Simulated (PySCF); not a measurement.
Ga(H)(F)2(HOMe) (CH5F2GaO), SMILES CO.[F][GaH][F] (of its parts, which are bonded in the computed structure), neutral, multiplicity 1.

Coordinates come from a PBE0-D3(BJ)/def2-SVP optimisation. The structure was generated by enumeration; whether it is a known compound was not checked.

All values below come from M06-2X/def2-TZVP run with PySCF.

```
Item                                                                                                             Value
---------------------------------------------------------------------------------------------  -----------------------
total energy                                                                                       -2241.00105 hartree
highest occupied level                                                                                       -10.83 eV
lowest empty level                                                                                             0.82 eV
orbital gap                                                                                                   11.65 eV
dipole moment                                                                                                   3.98 D
quadrupole, principal values (traceless, Buckingham form, about the centre of nuclear charge)  -8.26, -4.35, 12.61 D·Å
mean static polarisability                                                                        41.5 bohr³ (6.15 Å³)
polarisability, principal values                                                                38.0, 40.5, 46.0 bohr³
```
